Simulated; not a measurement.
`B[SiH](Cl)[SnH3]` + `[SiH3]Cl` → `B[SiH2]Cl` + `Cl[SiH2][SnH3]` at 600 K and 1 bar (formal exchange of groups at a B–Si bond).

Calculated with an electronic-structure code (gas phase, PBE0-D4/def2-TZVP geometries, no zero-point term in ΔE). CCSD(T)/CBS adds triple-zeta CCSD(T) − MP2 to the extrapolated MP2 energy (def2 sets, frozen cores). This one scheme is used for every species. def2 core potentials past Kr. For Sn outer-core shells are correlated without core-valence functions, which leaves a few kJ/mol of doubt a bond.

| species | CCSD(T)/CBS energy (Eh) | H − E (kJ/mol) | S (J/(mol·K)) |
| --- | --- | --- | --- |
| `B[SiH](Cl)[SnH3]` | -991.28328 | 204.4 | 492.3 |
| `[SiH3]Cl` | -750.69636 | 99.3 | 294.6 |
| `B[SiH2]Cl` | -776.05948 | 145.4 | 371.0 |
| `Cl[SiH2][SnH3]` | -965.91563 | 157.3 | 431.9 |

H − E and S are ideal-gas, rigid-rotor, harmonic terms from PBE0-D4/def2-TZVP, for one conformer and one mirror image of each species. 1 Eh = 2625.50 kJ/mol, R = 8.31446 J/(mol·K).

Q: By hand: ΔE, ΔH, ΔS and ΔG.

A: ΔE = (-776.05948) + (-965.91563) − (-991.28328) − (-750.69636) = 0.00453 Eh = 11.9 kJ/mol. Δ(H − E) = 145.4 + 157.3 − 204.4 − 99.3 = -1.0, so ΔH = 10.9 kJ/mol. ΔS = 371.0 + 431.9 − 492.3 − 294.6 = 16.0 J/(mol·K). ΔG = 10.9 − 600 × (16.0)/1000 = 1.3 kJ/mol.

Q: By hand: the equilibrium constant, and the temperature at which ΔG would vanish if ΔH and ΔS stayed fixed.

A: log₁₀ K = −ΔG/(RT ln 10) = -0.1. ΔG = 0 at ΔH/ΔS = 681 K, though so small a ΔS makes that figure unsure.

TΔS isn't small against ΔH here. The sign of ΔG lies within the doubt. A doubt of 5 kJ/mol in ΔE shifts log₁₀ K by 0.4 here. Other conformers and mirror images would add mixing entropy, several J/(mol·K) or more a flexible species. Modes under 60 cm⁻¹, often nearly free rotors, make the harmonic entropy too high. These are equilibria of isolated gas molecules and say nothing of rates. Largest T1 diagnostic: 0.013 (customary marks: 0.02 for closed shells, 0.045 for open ones).

Wall-clock times of runs on species here (5 to 10 atoms): PBE0-D4/def2-TZVP relaxation (4 runs), 5.5 s to 3 min each; PBE0-D4/def2-TZVP vibrational analysis (4 runs), 13 s to 2.3 min each. They ran on 2 to 4 threads of Arm Neoverse V1 or Arm Neoverse V2 (where recorded). Some hosts were shared with other jobs. The program was a development build.
